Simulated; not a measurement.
The numbers below are computed, except where a source is named.
All-electron atom: the lithium ion Li2+ in 2s1 (not the ground configuration). Level of theory: Dirac Kohn-Sham, PBE, spin-unpolarised, spherical densities, finite nucleus; Fermi nuclear charge, rms radius 2.444 fm (a radial shooting solver on a logarithmic mesh with Libxc functionals).

Normalised radial functions P(r) = r R(r) (large component), r in bohr:

r         1s1/2    2s1/2   2p1/2
0.02034  0.2089   0.0701  0.0012
0.02465  0.2498   0.0838  0.0018
0.02963  0.2957   0.0992  0.0025
0.0359   0.3514   0.1179  0.0037
0.04349  0.4160   0.1394  0.0053
0.0527   0.4899   0.1640  0.0077
0.06335  0.5699   0.1905  0.0110
0.07676  0.6626   0.2210  0.0158
0.093    0.7636   0.2537  0.0226
0.1127   0.8706   0.2877  0.0322
0.1365   0.9798   0.3211  0.0455
0.1641   1.0812   0.3500  0.0630
0.1989   1.1761   0.3731  0.0876
0.241    1.2502   0.3842  0.1205
0.292    1.2924   0.3767  0.1635
0.3509   1.2927   0.3457  0.2158
0.4252   1.2422   0.2816  0.2828
0.5152   1.1355   0.1797  0.3620
0.6243   0.9772   0.0387  0.4509
0.7564   0.7855  -0.1360  0.5459
0.9093   0.5893  -0.3224  0.6335
1.102    0.3980  -0.5158  0.7115
1.335    0.2383  -0.6716  0.7522
1.617    0.1232  -0.7553  0.7393
1.944    0.0553  -0.7433  0.6668
2.356    0.0193  -0.6364  0.5365
2.854    0.0052  -0.4693  0.3798
3.459    0.0010  -0.2935  0.2319
4.191    0.0001  -0.1510  0.1181
5.037    0.0000  -0.0641  0.0502
6.104    0.0000  -0.0200  0.0159

1s1/2 (empty): eigenvalue -118.75 eV, 0 radial nodes, <r> = 0.484 bohr, 90 % of the charge inside 0.862 bohr. 2s1/2: eigenvalue -25.884 eV, 1 radial node at r = 0.653 bohr, <r> = 1.99 bohr, 90 % of the charge inside 3.03 bohr. 2p1/2 (empty): eigenvalue -24.725 eV, 0 radial nodes, <r> = 1.73 bohr, 90 % of the charge inside 2.76 bohr.

Cost: the run behind this took 0.05 s on one thread (processor not recorded).
